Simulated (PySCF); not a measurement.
PySCF input:

```python
from pyscf import gto, scf, dft

mol = gto.M(
    atom='''
    C    -0.01842575   -0.01201890   -1.11898932
    C     0.00331066    0.00215950    0.20105489
    H     0.85046000    0.27258854   -1.70682953
    H    -0.90609165   -0.30887639   -1.67165997
    C     0.02438704    0.01590737    1.48101601
    ''',
    basis='def2-tzvpd',
    charge=0,
    spin=0,
    verbose=4,
)

mf = dft.RKS(mol, xc='m06l').density_fit(auxbasis='def2-universal-jkfit')
mf.grids.level = 4
mf.conv_tol = 1e-9
mf.max_cycle = 100
mf.max_memory = 1500
mf.kernel()
if not mf.converged:
    mf = mf.newton()
    mf.kernel(mf.make_rdm1())
mf.analyze()
```

Question: What final total energy does it print?

Answer: -115.35574 Eh (M06-L/def2-TZVPD).
